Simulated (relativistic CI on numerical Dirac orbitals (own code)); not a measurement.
**What each ingredient does to the levels of Og107+**

Base calculation: Dirac-Coulomb-Breit CI, orbitals from a KLI potential per configuration, a model potential for QED, unscaled Slater integrals.

CI space (outside the closed core [Ne]): 3s, 3p, 3d, 4s, 4p, 4d, 4f, 5s, 5p, 5d, 5f, 5g, 6s, 6p, 6d, 7s, 7p. Levels of other configurations are missing.

The lowest level and the first level of each name with at least 55 % of one term (blank where a level has no safe partner in the second run):

```csv
Level,Base (eV),Shift (eV)
3s 2S_1/2,0.0,0.0
3p 2P°_1/2,292.7,-27.2
3p 2P°_3/2,4490.2,+13.0
3d 2D_3/2,4821.7,+17.7
3d 2D_5/2,5533.1,+29.4
4s 2S_1/2,11150.1,+25.7
4p 2P°_1/2,11266.0,+15.6
4p 2P°_3/2,12966.7,+29.3
4d 2D_3/2,13091.7,+31.5
4d 2D_5/2,13399.6,+36.5
4f 2F°_5/2,13453.0,+39.8
4f 2F°_7/2,13588.3,+40.3
5s 2S_1/2,15961.0,+33.5
5p 2P°_1/2,16017.4,+28.7
5p 2P°_3/2,16861.7,+34.9
5d 2D_3/2,16922.5,+36.1
5d 2D_5/2,17081.0,+38.6
5f 2F°_5/2,17108.1,+40.0
5f 2F°_7/2,17177.9,+40.3
5g 2G_7/2,17181.2,+40.5
5g 2G_9/2,17221.9,+40.5
6s 2S_1/2,18450.3,+36.6
```

At this charge energies of transitions that change n are usually good to better than 1 %, and those within a shell (Δn = 0) to a few per cent.

(1) One thing was changed in a second run, which moved the levels as shown. Which?
A. Breit term removed
B. QED terms removed
C. configuration mixing switched off

## Answers

(1) A. Breit term removed. The Breit term mainly narrows fine-structure intervals, so removing it widens them.

Cost: of two timed runs behind this, the shorter took 0.45 s of wall time and the longer 1.3 s, on one thread (processor not recorded).
